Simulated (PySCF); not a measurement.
Isomers of C4H11Cl3InN, from PySCF 2.14.0, PBE0-D3(BJ)/def2-SVP geometry optimisation, gas phase, def2 core potentials past Kr. One conformer each, no zero-point energy, no frequencies.

Question: Which is lower in electronic energy at this level?
A. `CC(C)(C)[NH2]->[In]([Cl])([Cl])[Cl]` (In(NH2tBu)Cl3): A = 763.2, B = 464.2, C = 454.6 MHz, dipole 6.97 D
B. `CC[N](C)(C)->[In]([Cl])([Cl])[Cl]` (In(NMe2Et)Cl3): A = 707.2, B = 601.7, C = 571.9 MHz, dipole 6.37 D

Answer: A. That is In(NH2tBu)Cl3, `CC(C)(C)[NH2]->[In]([Cl])([Cl])[Cl]`, 11.7 kcal/mol below the other.

| SMILES | mapped SMILES | E (Eh) | relative (kcal/mol) | relative (kJ/mol) | dipole (D) |
| --- | --- | --- | --- | --- | --- |
| CC(C)(C)[NH2]->[In]([Cl])([Cl])[Cl] | – | -1783.46324 | 0.0 | 0.0 | 6.97 |
| CC[N](C)(C)->[In]([Cl])([Cl])[Cl] | – | -1783.44466 | 11.7 | 48.8 | 6.37 |

Cost: of two timed runs behind this (PBE0-D3(BJ)/def2-SVP geometry optimisation; inputs of 20 atoms), the shorter needed 22 min of wall time and the longer 25 min, on one thread of Intel Xeon at 2.5 GHz. The hosts were shared, so the times are rough.
